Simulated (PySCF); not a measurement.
```xyz
3
charge 0 multiplicity 1, angstrom
Lr    0.0744    0.0000   -0.0702
O    -1.3191    0.0000    1.1115
H     1.5845    0.0000    1.1174
```

All numbers come from PySCF, PBE0, basis Lr Stuttgart RSC 1997 with ECP60, O def2-TZVP, H def2-TZVP (scalar-relativistic core potentials, no spin–orbit coupling, density fitting).

This geometry of HLrO is a stationary point at this level.

Task: What is the point group?

Result: Cs.

Task: Is it a minimum?

Result: Yes: all harmonic wavenumbers are real.

Task: Which band is strongest in the infrared?

Result: 1537 cm⁻¹ (a'), 215 km/mol.

Task: What are the dipole moment and the gap between the highest occupied and lowest empty levels?

Result: 7.25 D and 4.21 eV.

Task: Give the atomic charges and bond orders.

Result: 
```csv
atom,Mulliken,Löwdin,polar tensor,Mayer order to Lr1
Lr1,0.88,0.70,1.35,–
O2,-0.70,-0.54,-0.98,2.03
H3,-0.18,-0.17,-0.37,0.97
```

Other isomers or separated fragments may lie lower. No spin–orbit coupling is included, which matters more the heavier the element.

Time and hardware: the PySCF run behind this (3 atoms in its input) took 88 s of wall time on 2 threads of Arm Neoverse V2. The host was shared, so the time is rough.
